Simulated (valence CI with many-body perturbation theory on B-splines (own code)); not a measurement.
# Forbidden lines of Hs101+

Computed by configuration interaction combined with many-body perturbation theory (CI+MBPT): five valence electrons over a frozen Dirac-Fock core [He], a basis of 9 s, 9 p, 8 d, 6 f, 3 g, 1 h functions for each j, with the one-electron correlation potential Σ1 (screened to all orders), the two-electron term Σ2, the three-electron term Σ3, Breit, model QED; selected single and double excitations, second order for the rest (own B-spline code, finite nucleus).

No measured spectrum was set against this ion. As an estimate, large intervals hold to a few tenths of a per cent, small ones and those within an open d or f shell to about a per cent. Among the levels kept, up to 1500 cm⁻¹ of a level comes from second order outside the variational space, and about a tenth of that is noise between levels of different J, which matters for small intervals.

Lines 51 to 78 of 78 in falling wavelength, among levels below 2288.3 Ry, chosen from the decays that carry over 1 % of a level's rate. Wavelengths and rates use the calculated energies. Electric multipoles are in the length gauge, E1 and E2 with the static RPA response of the core. S is in atomic units (e²a₀⁴ for E2 and M2, e²a₀⁶ for E3), for M1 in squared Bohr magnetons. Weak lines are less certain than strong ones. Lines between different terms over intervals too small for the method are left out, as are lines whose strength nearly cancels. The highest levels of a list are the least certain.

Levels are named by their leading jj configuration (3d3/2^4 stands for four electrons in 3d with j = 3/2), which in mixed levels can hold well under half, so a name can repeat and another be missing. Letters in brackets count levels of one name in rising energy.

| λ vac (nm) | Upper | Lower | Type | A (s⁻¹) | S (a.u.) |
| --- | --- | --- | --- | --- | --- |
| 0.05947 | (2s 2p1/2^2 2p3/2 3p3/2) J=1/2 [a] | (2s 2p1/2^2 2p3/2^2) J=5/2 | E2 | 1.64e+13 | 2.18e-06 |
| 0.05945 | (2s^2 2p1/2 2p3/2 3p3/2) J=1/2 [a] | (2s^2 2p1/2 2p3/2^2) J=3/2 | E2 | 7.98e+12 | 1.06e-06 |
| 0.05945 | (2s^2 2p1/2 2p3/2 3p3/2) J=3/2 [a] | (2s^2 2p1/2 2p3/2^2) J=3/2 | E2 | 3.38e+12 | 8.96e-07 |
| 0.05920 | (2s^2 2p1/2 2p3/2 3p3/2) J=1/2 [b] | (2s^2 2p1/2 2p3/2^2) J=5/2 | E2 | 1.83e+13 | 2.38e-06 |
| 0.05916 | (2s^2 2p1/2 2p3/2 3p3/2) J=1/2 [b] | (2s^2 2p1/2 2p3/2^2) J=3/2 | E2 | 1.03e+13 | 1.33e-06 |
| 0.05752 | (2s^2 2p1/2 2p3/2 3d5/2) J=9/2 | (2s^2 2p1/2 2p3/2^2) J=5/2 | M2 | 1.71e+12 | 9.63e-07 |
| 0.05752 | (2s^2 2p1/2 2p3/2 3d5/2) J=9/2 | (2s^2 2p1/2 2p3/2^2) J=5/2 | E3 | 1.16e+11 | 7.66e-08 |
| 0.05751 | (2s^2 2p1/2 2p3/2 3d5/2) J=7/2 [a] | (2s^2 2p1/2 2p3/2^2) J=3/2 | M2 | 1.45e+12 | 6.53e-07 |
| 0.04397 | (2s^2 2p1/2^2 4p3/2) J=3/2 | (2s^2 2p1/2^2 2p3/2) J=3/2 | E2 | 5.61e+12 | 3.29e-07 |
| 0.04332 | (2s^2 2p1/2^2 4f7/2) J=7/2 | (2s^2 2p1/2^2 2p3/2) J=3/2 | E2 | 6.26e+13 | 6.82e-06 |
| 0.04143 | (2s^2 2p1/2 2p3/2 3p3/2) J=5/2 [a] | (2s^2 2p1/2^2 2p3/2) J=3/2 | E2 | 2.63e+12 | 1.72e-07 |
| 0.04143 | (2s^2 2p1/2 2p3/2 3p3/2) J=5/2 [a] | (2s^2 2p1/2^2 2p3/2) J=3/2 | M1 | 2.47e+12 | 3.91e-02 |
| 0.04142 | (2s^2 2p1/2 2p3/2 3p3/2) J=1/2 [a] | (2s^2 2p1/2^2 2p3/2) J=3/2 | E2 | 6.14e+12 | 1.34e-07 |
| 0.04142 | (2s^2 2p1/2 2p3/2 3p3/2) J=1/2 [a] | (2s^2 2p1/2^2 2p3/2) J=3/2 | M1 | 1.68e+12 | 8.83e-03 |
| 0.04142 | (2s^2 2p1/2 2p3/2 3p3/2) J=3/2 [a] | (2s^2 2p1/2^2 2p3/2) J=3/2 | E2 | 1.20e+13 | 5.24e-07 |
| 0.04142 | (2s^2 2p1/2 2p3/2 3p3/2) J=7/2 | (2s^2 2p1/2^2 2p3/2) J=3/2 | E2 | 1.42e+13 | 1.23e-06 |
| 0.04135 | (2s^2 2p1/2 2p3/2 3p3/2) J=3/2 [b] | (2s^2 2p1/2^2 2p3/2) J=3/2 | M1 | 2.48e+12 | 2.60e-02 |
| 0.04135 | (2s^2 2p1/2 2p3/2 3p3/2) J=3/2 [b] | (2s^2 2p1/2^2 2p3/2) J=3/2 | E2 | 2.14e+12 | 9.25e-08 |
| 0.04134 | (2s^2 2p1/2 2p3/2 3p3/2) J=5/2 [b] | (2s^2 2p1/2^2 2p3/2) J=3/2 | E2 | 1.18e+13 | 7.63e-07 |
| 0.04128 | (2s^2 2p1/2 2p3/2 3p3/2) J=1/2 [b] | (2s^2 2p1/2^2 2p3/2) J=3/2 | E2 | 7.97e+12 | 1.71e-07 |
| 0.04047 | (2s^2 2p1/2 2p3/2 3d5/2) J=7/2 [a] | (2s^2 2p1/2^2 2p3/2) J=3/2 | M2 | 1.18e+12 | 9.13e-08 |
| 0.04045 | (2s^2 2p1/2 2p3/2 3d5/2) J=9/2 | (2s^2 2p1/2^2 2p3/2) J=3/2 | E3 | 4.93e+11 | 2.78e-08 |
| 0.04045 | (2s 2p1/2^2 2p3/2 3d3/2) J=5/2 [a] | (2s^2 2p1/2^2 2p3/2) J=3/2 | E2 | 6.62e+13 | 3.84e-06 |
| 0.04043 | (2s 2p1/2^2 2p3/2 3d3/2) J=7/2 | (2s^2 2p1/2^2 2p3/2) J=3/2 | E2 | 1.12e+14 | 8.66e-06 |
| 0.04043 | (2s 2p1/2^2 2p3/2 3d3/2) J=3/2 [a] | (2s^2 2p1/2^2 2p3/2) J=3/2 | E2 | 2.36e+13 | 9.09e-07 |
| 0.04024 | (2s 2p1/2^2 2p3/2 3d3/2) J=3/2 [b] | (2s^2 2p1/2^2 2p3/2) J=3/2 | E2 | 8.59e+13 | 3.24e-06 |
| 0.04023 | (2s 2p1/2^2 2p3/2 3d3/2) J=5/2 [b] | (2s^2 2p1/2^2 2p3/2) J=3/2 | E2 | 5.65e+13 | 3.19e-06 |
| 0.04021 | (2s 2p1/2^2 2p3/2 3d3/2) J=1/2 [b] | (2s^2 2p1/2^2 2p3/2) J=3/2 | E2 | 1.13e+14 | 2.12e-06 |

The calculation behind this needed 2.7 min of wall time on one thread of Arm Neoverse V2. The host was shared with other jobs.
